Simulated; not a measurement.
Results of a calculation; reference values are marked as such.
Species: Cl7+. Configuration: [Ne].

Code: a radial shooting solver on a logarithmic mesh with Libxc functionals. Model: non-relativistic Kohn-Sham, BLYP, spin-polarised, spherical densities, point nucleus.

Energy parts (hartree):
| part | energy |
|---|---|
| total | -445.15668 |
| kinetic | 444.77025 |
| electron-nucleus | -1006.34914 |
| Hartree | 141.27211 |
| exchange-correlation | -24.84989 |

Orbitals (lengths in bohr, moments of r in powers of bohr):
orbital  occ.  eigenvalue (hartree)  <1/r>
1s          2             -105.8713  16.56
2s          2             -14.01882  3.319
2p          6             -11.87569  3.241
3s          0              -4.56978  1.141
3p          0              -4.01476  1.079

The highest occupied level is 2p at -323.15 eV. For comparison, the ionisation energy in NIST's Atomic Spectra Database is 348.31 eV (measured). In exact Kohn-Sham theory the highest level is minus the ionisation energy, but local and semilocal functionals leave it too shallow, through self-interaction and a potential that decays too fast; potentials with the right tail come closer.

Run time: the run behind this took 0.11 s of wall time on one thread (processor not recorded).
